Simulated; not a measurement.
The cluster Se₆⁺. The state is a doublet with charge 1. Geometry PBE0-D4/def2-SVP, basis def2-SVP.

Cartesian coordinates in Å:
```
Se 0.454 -0.461 -1.891
Se -0.341 -0.780 1.529
Se -1.116 0.998 0.061
Se 1.819 -0.104 1.510
Se 2.402 -0.378 -0.869
Se -3.218 0.725 -0.340
```

```
run  HOMO (eV)  LUMO (eV)
  A     -11.16      -9.08
  B     -10.16      -9.82
  C     -12.03      -8.17
  D     -10.43      -9.75
  E     -10.06      -9.59
```

Another isomer (doublet) lies 0.78 eV lower at PBE0-D4/def2-SVP; other spin states weren't run for this one.

HOMO and LUMO are taken over both spins.

Q: The runs used BHLYP, LDA (SPW92), PBE, PBE0, r2SCAN. Estimate which is which.

A: A PBE0 (25 % exact exchange); B LDA (SPW92) (0 % exact exchange); C BHLYP (50 % exact exchange); D r2SCAN (0 % exact exchange); E PBE (0 % exact exchange). Exact exchange lowers occupied and raises empty levels; among semilocal functionals meta-GGAs tend to open the gap a little, and such runs are hard to tell apart. The gap grows from 0.34 eV (LDA (SPW92)) to 3.86 eV (BHLYP). At BHLYP-D4/def2-SVP the charge 1 doublet is spin-contaminated (final ⟨S²⟩ up to 1.02, 0.75 for a pure state).

Run times: 5 timed runs behind this (inputs of 6 atoms) needed 3.8 to 31 s of wall time each (median 19 s), on 4 threads of Arm Neoverse V1. Among them: PBE0-D4/def2-SVP single point, 23 s; BHLYP-D4/def2-SVP single point, 31 s. Each time covers all that its run computed. The hosts were shared, so the times are rough. The program was a development build.
